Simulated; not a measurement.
Results of a calculation; reference values are marked as such.
La V, configuration [Kr] 4d10 5s2 5p5. Level of theory: Dirac Kohn-Sham, PBE, spin-unpolarised, spherical densities, point nucleus; open shells are shared between the two j in proportion to 2j + 1 (a radial shooting solver on a logarithmic mesh with Libxc functionals).

Radial electron density D(r) = 4 pi r^2 rho(r):

```
   r/bohr * D(r) (the largest magnitude, 97.5, reaches the edge; | marks zero)
  0.00202 |    *
 0.002314 |     *
 0.002673 |      *
 0.003062 |        *
 0.003508 |          *
 0.004052 |            *
 0.004642 |               *
 0.005318 |                  *
 0.006142 |                     *
 0.007037 |                         *
 0.008062 |                            *
  0.00931 |                                *
  0.01067 |                                    *
  0.01222 |                                      *
  0.01411 |                                         *
  0.01617 |                                          *
  0.01853 |                                          *
  0.02139 |                                         *
  0.02451 |                                       *
  0.02808 |                                      *
  0.03243 |                                     *
  0.03716 |                                     *
  0.04257 |                                       *
  0.04916 |                                           *
  0.05632 |                                               *
  0.06453 |                                                    *
  0.07452 |                                                      *
  0.08538 |                                                     *
  0.09782 |                                                  *
    0.113 |                                            *
   0.1294 |                                        *
   0.1483 |                                       *
   0.1713 |                                          *
   0.1962 |                                             *
   0.2248 |                                              *
   0.2596 |                                          *
   0.2974 |                                  *
   0.3407 |                         *
   0.3935 |                 *
   0.4508 |                *
   0.5165 |                 *
   0.5965 |                  *
   0.6834 |                 *
    0.783 |              *
   0.9043 |          *
    1.036 |      *
    1.187 |    *
    1.371 |   *
     1.57 |   *
    1.799 |  *
    2.078 | *
    2.381 |*
    2.727 *
     3.15 *
    3.609 *
    4.135 *
    4.775 *
    5.471 *
```

D(r) has 4 maxima, at r = 0.0177, 0.0776, 0.219, 0.611 bohr, and minima at 0.0340, 0.145, 0.447 bohr, inside which lie 2.02, 11.23, 28.96 electrons.

The calculation behind this needed 0.21 s of wall time on one thread (processor not recorded).
